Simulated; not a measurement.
Species: Th71+. Configuration: [Ar] 3d1.

Method: scalar-relativistic Kohn-Sham, r2SCAN, spin-polarised, spherical densities, finite nucleus; open shells are filled with parallel spins first (spin-orbit coupling, left out, can overturn this in heavy ions); meta-GGA in the generalised Kohn-Sham scheme; Fermi nuclear charge, rms radius 5.7848 fm; computed with a radial shooting solver on a logarithmic mesh with Libxc functionals.

Energy parts (hartree):
total: -20533.9416
kinetic: 24749.7141
electron-nucleus: -47084.0268
Hartree: 2036.8238
exchange-correlation: -236.4527

Orbitals (lengths in bohr, moments of r in powers of bohr; r(max) is where P^2 peaks; r(90%) holds 90 % of the orbital's charge):
orbital  occ.  eigenvalue (hartree)    r(max)       <r^4>  r(90%)      <r>
1s up       1             -4260.439  0.008451   2.201e-07  0.0261  0.01410
1s down     1             -4260.438  0.008451   2.201e-07  0.0261  0.01410
2s up       1             -962.1490   0.04978  0.00002935  0.0916  0.05880
2s down     1             -961.7956   0.04977  0.00002932  0.0916  0.05878
2p up       3             -840.6260   0.04223  0.00002578  0.0887  0.05435
2p down     3             -840.3285   0.04222  0.00002574  0.0886  0.05433
3s up       1             -374.8845    0.1365   0.0008441   0.211   0.1447
3s down     1             -374.4614    0.1366   0.0008462   0.211   0.1448
3p up       3             -339.7994    0.1372   0.0009231   0.217   0.1459
3p down     3             -339.3795    0.1373   0.0009256   0.217   0.1460
3d up       1             -313.5529    0.1102   0.0006341   0.198   0.1302
3d down     0             -313.0000    0.1102   0.0006365   0.199   0.1303

The highest occupied level is 3d up at -8532.2 eV. The electron density at the nucleus is 5.7e+06 e/bohr^3 (large components only). Summed over all electrons, <r^2> = 0.2458 bohr^2, which gives a Langevin (diamagnetic) susceptibility term of -0.195 x 10^-6 cm^3/mol. For comparison, the ionisation energy in NIST's Atomic Spectra Database is 8720 eV (theoretical). In exact Kohn-Sham theory the highest level is minus the ionisation energy, but local and semilocal functionals leave it too shallow, through self-interaction and a potential that decays too fast; potentials with the right tail come closer. Spin moment in Bohr magnetons: 1. The spin density at the nucleus is -42.9 e/bohr^3 (1s -6.4, 2s -257.8, 3s 221.3).

The calculation behind this took 0.08 s (wall time) on one thread (processor not recorded).
